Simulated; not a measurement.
Sg+, 105 electrons, occupied as [Rn] 5f14 6d3 7s1 7p1 (not the ground configuration). All-electron calculation, scalar-relativistic Kohn-Sham, PBE, spin-unpolarised, spherical densities, finite nucleus; Fermi nuclear charge, rms radius 5.97 fm (estimated from 0.836 A^(1/3) + 0.57 fm). Program: a radial shooting solver on a logarithmic mesh with Libxc functionals.

Unscreened Slater integrals over Kohn-Sham orbitals (eV).

\begin{tabular}{lr}
integral & value \\ \hline
F0(7p,7p) & 6.3140 \\
F2(7p,7p) & 3.4595 \\
F0(7p,6d) & 7.5734 \\
F2(7p,6d) & 2.8331 \\
G1(7p,6d) & 1.7025 \\
G3(7p,6d) & 1.2726 \\
F0(7p,7s) & 7.1989 \\
G1(7p,7s) & 3.7474 \\
F0(7p,5f) & 8.2067 \\
F2(7p,5f) & 1.1203 \\
G2(7p,5f) & 0.27030 \\
G4(7p,5f) & 0.24174 \\
F0(6d,6d) & 11.663 \\
F2(6d,6d) & 6.1200 \\
F4(6d,6d) & 4.0492 \\
F0(6d,7s) & 9.8671 \\
G2(6d,7s) & 3.7609 \\
F0(6d,5f) & 14.753 \\
F2(6d,5f) & 4.2240 \\
F4(6d,5f) & 2.0892 \\
G1(6d,5f) & 1.7056 \\
G3(6d,5f) & 1.4150 \\
G5(6d,5f) & 1.1066 \\
F0(7s,7s) & 8.9107 \\
F0(7s,5f) & 11.341 \\
G3(7s,5f) & 0.52563 \\
F0(5f,5f) & 28.642 \\
F2(5f,5f) & 14.419 \\
F4(5f,5f) & 9.5200 \\
F6(5f,5f) & 7.0350 \\
\end{tabular}

Derived for the open shells (J is the average intra-shell exchange parameter used in DFT+U). 6d: Racah B = F2/49 - 5 F4/441 = 0.07899 eV, C = 35 F4/441 = 0.3214 eV, C/B = 4.07, F4/F2 = 0.662, J = (F2 + F4)/14 = 0.7264 eV. 7p: J = F2/5 = 0.6919 eV.

Timing: the run behind this took 0.16 s of wall time on one thread (processor not recorded).
